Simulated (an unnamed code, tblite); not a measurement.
Removing and adding an electron: ZrCp2Cl2 (C10H10Cl2Zr). Total charge 0; singlet. Geometry: PBE-D4/def2-SVP. The unnamed code, gas phase; energy differences of separate SCF runs; the oxidised species was run as a doublet alone; the reduced species was run as a doublet alone.

```xyz
23

Zr    0.5736   -0.1480   -0.3646
C    -0.3182    1.2300    1.5547
C     0.5468    2.0860    0.8177
C     1.8824    1.5948    0.9656
C     1.8372    0.4346    1.7796
C     0.4737    0.1881    2.1272
H    -1.4020    1.3511    1.6672
H     0.2473    2.9675    0.2372
H     2.7770    2.0188    0.4952
H     2.6915   -0.1959    2.0495
H     0.1075   -0.6399    2.7476
C    -1.7437   -1.0728   -0.0386
C    -1.0297   -2.0870   -0.7323
C    -0.7028   -1.5905   -2.0298
C    -1.2419   -0.2782   -2.1480
C    -1.8696    0.0551   -0.9153
H    -2.1428   -1.1486    0.9803
H    -0.7441   -3.0656   -0.3296
H    -0.1159   -2.1176   -2.7916
H    -1.1461    0.3791   -3.0194
H    -2.3844    0.9975   -0.6909
Cl    1.6070    1.0669   -2.1908
Cl    2.0971   -2.0253   -0.1709
```

In the def2 sets Zr takes a core potential; there is no spin–orbit coupling. The xTB rows come from tblite.

| level | −HOMO (eV) | vertical IE (eV) | −LUMO (eV) | vertical EA (eV) | HOMO–LUMO gap (eV) | IE − EA (eV) | remarks |
| --- | --- | --- | --- | --- | --- | --- | --- |
| GFN1-xTB | 11.75 | 13.96 | 9.79 | 7.25 | 1.96 | 6.71 | – |
| GFN2-xTB | 10.51 | 12.74 | 8.27 | 5.69 | 2.24 | 7.05 | – |
| PBE-D4/def2-SVP | 5.90 | 8.17 | 2.59 | 0.33 | 3.31 | 7.84 | HOMO above zero (-1 doublet) |
| PBE0-D4/def2-SVP | 6.97 | 8.54 | 1.80 | 0.42 | 5.17 | 8.12 | HOMO above zero (-1 doublet) |

   A HOMO above zero means that the electron is unbound at that level or that self-interaction error raises the level; the energy of removing that electron tells which. Raw xTB energy differences between charge states are shifted by several eV; the methods need an empirical correction for them. Sets without diffuse functions give affinities that are too small.

Wall-clock times with 23 atoms in the input: PBE-D4/def2-SVP single point in the unnamed code (3 runs), 6 to 13 s each on 4 threads; PBE0-D4/def2-SVP single point in the unnamed code (3 runs), 11 to 30 s each on 4 threads. They ran on Arm Neoverse V2. Each time covers all that its run computed. The hosts were shared, and the unnamed code was a development build.
